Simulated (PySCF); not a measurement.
**29Si chemical shifts**

- GFN2-xTB geometry
- NMR shieldings at PBE0/pcSseg-1/GIAO
- program: PySCF 2.14
- no relativistic terms, a single conformation, averaged over atoms made equivalent by symmetry, fast rotation or ring inversion, no solvent

Shieldings were converted by a linear fit to measured shifts: 29Si (scatter 8.9 ppm rms, 25.8 ppm with the 6 outliers that the fit left out vs TMS, solution or neat liquid). A few per cent of atoms miss by over 2 rms, more outside the fitted compound classes.

Q: Give the 29Si shifts of `C[SiH2]N1CCCC1`, `C/C=C\[Si@@H](C)NC`, `C#C[SiH2]N(C=O)CC`.

A: 
| compound | environment | δ (ppm) |
| --- | --- | --- |
| C[SiH2]N1CCCC1 | silicon bonded to C, N, 2 H | -37.8 |
| C/C=C\[Si@@H](C)NC | silicon bonded to 2 C, N, H | -28.4 |
| C#C[SiH2]N(C=O)CC | silicon bonded to C, N, 2 H | -61.5 |

Q: Match the shifts -1.3, -17.1, -35.7, -52.6, -62.1 ppm to `CC(/C=N\[SiH3])=C/C=O`, `C=C[C@H](C#N)CO[SiH3]`, `CP(C)(=N)N([SiH3])[SiH3]`, `N#CCO[SiH]1CCC1`, `CCS[SiH2]SC`.

A: -1.3: N#CCO[SiH]1CCC1 (silicon bonded to 2 C, O, H, in a 4-membered ring); -17.1: CCS[SiH2]SC (silicon bonded to 2 S, 2 H); -35.7: C=C[C@H](C#N)CO[SiH3] (silicon bonded to O, 3 H); -52.6: CP(C)(=N)N([SiH3])[SiH3] (silicon bonded to N, 3 H); -62.1: CC(/C=N\[SiH3])=C/C=O (silicon bonded to N, 3 H).

Cost: 8 timed runs behind this (PBE0/pcSseg-1 NMR shielding; inputs of 16 to 20 atoms) took 37 to 84 s of wall time each (median 51 s), on one thread of various AMD EPYC and Arm Neoverse processors (where recorded). Some hosts were shared with other jobs, which can slow a run.
